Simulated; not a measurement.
Reactions of C$_{2}$H$_{9}$BSSi (`CB(S)C[SiH3]`).

Program: an electronic-structure code. Geometries: PBE0-D4/def2-TZVP. ΔE: electronic, gas phase. CCSD(T)/CBS adds triple-zeta CCSD(T) − MP2 to the extrapolated MP2 energy (def2 sets, frozen cores). This one scheme is used for every species, atoms too. Functionals use def2-TZVPP. B3LYP here is the variant with VWN-RPA as its local correlation; programs differ in this. Open shells (•) are unrestricted, without spin–orbit coupling. Spin–orbit coupling would lower the free atoms: a little for B, C, S, Si. For Br outer-core shells are correlated without core-valence functions, so the limit isn't a true one: a few kJ/mol of doubt a bond, and 10 to 20 or more in all where bonds break to atoms. Scalar relativity is left out up to krypton. Each species was taken in one conformer, which may not be the lowest.

| reaction | CCSD(T)/CBS(def2) (kcal/mol) |
| --- | --- |
| `CB(S)C[SiH3]` + H₂O → `CB(O)S` + `C[SiH3]` | -24.2 |
| `CB(S)C[SiH3]` → B• + 2 C• + 9 H• + S• + Si• | ? |
| `CB(S)C[SiH3]` + H₂ → `[SiH3]CBS` + CH₄ | -5.2 |
| `CB(S)C[SiH3]` + `CO[SiH2][AlH2]` → `COB(C)S` + `[AlH2][SiH2]C[SiH3]` | -10.9 |
| `CB(S)C[SiH3]` + BH₃ → `BB(C)C[SiH3]` + H₂S | 23.9 |
| `CB(S)C[SiH3]` → `BC(C)[SiH2]S` | ? |
| `CB(S)C[SiH3]` + HBr → `CB(S)Br` + `C[SiH3]` | -15.6 |
| `CB(S)C[SiH3]` + H₂ → `CB(C)S` + SiH₄ | ? |
| `CB(S)C[SiH3]` + methacrylic acid → `C=C(CC)C(=O)O` + `[SiH3]CBS` | 10.4 |
| `CB(S)C[SiH3]` → `[CH2]` (triplet) + `[SiH3]CBS` | 115.1 |

(1) Fill in the missing values. (An estimate is asked.)

Largest T1 diagnostic: 0.014, for `C=C(C)C(=O)O`.

Answers

(1) The calculation gave: `CB(S)C[SiH3]` → B• + 2 C• + 9 H• + S• + Si•: +1199.1 kcal/mol; `CB(S)C[SiH3]` → `BC(C)[SiH2]S`: +22.9 kcal/mol; `CB(S)C[SiH3]` + H₂ → `CB(C)S` + SiH₄: -2.6 kcal/mol.

Wall-clock times of runs on species here (2 to 15 atoms): PBE0-D4/def2-TZVPP single point (21 runs), 0.05 to 5.5 s each on 2 to 4 threads, plus one NVIDIA H100 GPU for one of the runs; PBE0-D4/def2-TZVP vibrational analysis (18 runs), 0.15 s to 3.5 min each on 2 to 4 threads, plus one NVIDIA H100 GPU for 2 of the runs. They ran on various AMD EPYC, Arm Neoverse and Intel Xeon processors (where recorded). Some hosts and some GPUs were shared, so the times are rough. The program was a development build.
